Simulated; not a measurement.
Kinetic energies: the exact non-interacting value of the Kohn-Sham orbitals and orbital-free approximations, as 100 (|E| - |E exact|)/|E exact|, negative where the magnitude is too small. Species: Cm50+ [Kr] 4d10; Ra+ [Rn] 7s1; Lr2+ [Rn] 5f14 7s1. Method: non-relativistic Kohn-Sham, exchange-only B88, spin-polarised, spherical densities, point nucleus; computed with a radial shooting solver on a logarithmic mesh with Libxc functionals. Every spin shell is full or empty, so the densities are truly spherical. Functionals are evaluated on that one density, not self-consistently.

\begin{tabular}{lrrr}
functional & Cm50+ & Ra+ & Lr2+ \\ \hline
exact (hartree) & 26695.9 & 23094.2 & 33557.7 \\
Thomas-Fermi & -4.83 & -4.46 & -4.24 \\
TF + vW/5 & +2.33 & +2.39 & +2.26 \\
LC94 & -0.15 & +0.04 & +0.04 \\
Thakkar & -0.95 & -0.79 & -0.84 \\
Pearson & -1.04 & -0.79 & -0.76 \\
LKT & +16.02 & +15.36 & +14.48 \\
PG1 & +12.50 & +11.96 & +11.26 \\
Ernzerhof & -0.60 & -0.45 & -0.45 \\
\end{tabular}

Timing: 3 timed runs behind this needed 0.27 to 0.51 s of wall time each, on one thread (processor not recorded).
